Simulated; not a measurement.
`[CH3][Ge]([OH])([OH])[Cl]` + H–F → `[CH3][Ge]([OH])([F])[Cl]` + H₂O at 298.15 K and 1 bar (ligand exchange at a Ge–O bond).

Isolated molecules relaxed with PBE0-D4/def2-TZVP; ΔE leaves out vibrations. CCSD(T)/CBS adds triple-zeta CCSD(T) − MP2 to the extrapolated MP2 energy (def2 sets, frozen cores). This one scheme is used for every species. For Ge outer-core shells are correlated without core-valence functions, which leaves a few kJ/mol of doubt a bond. Scalar relativity is left out up to krypton. Each species was taken in one conformer, which may not be the lowest.

| species | CCSD(T)/CBS energy (Eh) | H − E (kJ/mol) | S (J/(mol·K)) |
| --- | --- | --- | --- |
| `[CH3][Ge]([OH])([OH])[Cl]` | -2727.42264 | 197.2 | 378.3 |
| H–F | -100.39570 | 33.5 | 173.6 |
| `[CH3][Ge]([OH])([F])[Cl]` | -2751.44935 | 165.8 | 366.8 |
| H₂O | -76.37941 | 66.4 | 188.7 |

H − E and S are ideal-gas, rigid-rotor, harmonic terms from PBE0-D4/def2-TZVP, for one conformer and one mirror image of each species. 1 Eh = 2625.50 kJ/mol, R = 8.31446 J/(mol·K).

By hand: ΔE, ΔH, ΔS and ΔG.

ΔE = (-2751.44935) + (-76.37941) − (-2727.42264) − (-100.39570) = -0.01042 Eh = -27.4 kJ/mol. Δ(H − E) = 165.8 + 66.4 − 197.2 − 33.5 = 1.5, so ΔH = -25.9 kJ/mol. ΔS = 366.8 + 188.7 − 378.3 − 173.6 = 3.6 J/(mol·K). ΔG = -25.9 − 298.15 × (3.6)/1000 = -27.0 kJ/mol.

By hand: the equilibrium constant, and the temperature at which ΔG would vanish if ΔH and ΔS stayed fixed.

log₁₀ K = −ΔG/(RT ln 10) = 4.7. ΔH and −TΔS have one sign here, so there is no such temperature.

The number of gas molecules stays the same, so ΔS is small and ΔH decides. A doubt of 5 kJ/mol in ΔE shifts log₁₀ K by 0.9 here. Other conformers and mirror images would add mixing entropy, several J/(mol·K) or more a flexible species. These are equilibria of isolated gas molecules and say nothing of rates. Largest T1 diagnostic: 0.011 (customary marks: 0.02 for closed shells, 0.045 for open ones).

ΔS is within the doubt of such terms, so its sign, and with it that verdict, could turn.

Wall times of runs on species here (2 to 10 atoms): PBE0-D4/def2-TZVP relaxation (4 runs), 0.76 to 51 s each on 2 to 4 threads, plus one NVIDIA H100 GPU for one of the runs; PBE0-D4/def2-TZVP vibrational analysis (4 runs), 0.8 s to 3.1 min each on 2 to 4 threads, plus one NVIDIA H100 GPU for one of the runs. The processor was AMD EPYC 7R13 (where recorded). Some hosts and some GPUs were shared, and the program was a development build.
